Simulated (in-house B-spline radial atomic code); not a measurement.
Db²⁺: [Rn] 5f14 6d2 7s1

Method: Dirac-Kohn-Sham LDA exchange-only, spherical fractional occupations, Fermi nucleus of rms radius 5.95995 fm. Calculated with a radial B-spline atomic code at the basis-set limit.

Z_r = [3n² - l(l+1)]/(2<r>); Z_e = n√(-2ε); the last column is Slater's effective charge. Values are occupation-weighted means over j. An effective charge above Z reflects the relativistic contraction of the inner shells.

```csv
shell,electrons,ε (eV),<r> (bohr),Z_r,Z_e,Slater
1s,2,-160980,0.01107,135.50,108.77,104.70
2s,2,-31730,0.0455,131.87,96.58,100.85
2p,6,-25776,0.04405,113.51,87.05,100.85
3s,2,-8347,0.1196,112.92,74.31,93.75
3p,6,-6710.5,0.1256,99.50,66.63,93.75
3d,10,-5224.2,0.1173,89.51,58.79,83.85
4s,2,-2298.3,0.2572,93.33,51.99,77.25
4p,6,-1757.4,0.2804,82.04,45.46,77.25
4d,10,-1212.4,0.2931,71.65,37.76,65.85
4f,14,-733.08,0.2813,64.00,29.36,54.45
5s,2,-563.06,0.5159,72.69,32.17,47.35
5p,6,-383.33,0.5839,62.51,26.54,47.35
5d,10,-195.88,0.6763,51.01,18.97,33.85
6s,2,-99.371,1.113,48.50,16.22,15.35
6p,6,-55.744,1.393,38.05,12.14,15.35
5f,14,-39.023,0.9034,34.87,8.47,22.45
7s,1,-19.854,2.781,26.43,8.46,4.50
6d,2,-17.699,2.191,23.28,6.84,4.65
```

The least bound orbital is 6d5/2 at -17.11 eV, while the most diffuse is 7s1/2 (<r> = 2.781 bohr against 2.244 bohr): energy order and size order differ.

Spin-orbit splittings of the orbital energies (j = l + 1/2 above j = l - 1/2 when positive): 2p 7563 eV, 3p 1801 eV, 3d 331.8 eV, 4p 499.7 eV, 4d 85.86 eV, 4f 24.52 eV, 5p 135.9 eV, 5d 19.79 eV, 6p 22.88 eV, 5f 3.341 eV, 6d 1.471 eV.

For the 1s electron the small component carries 17.5 % of the norm, the zero-frequency Breit interaction raises the level by 822.4 eV, self-energy by 615.7 eV, and vacuum polarisation lowers it by 190.8 eV.

Run time: the calculation behind this took 4.5 s of wall time on one thread (processor not recorded).
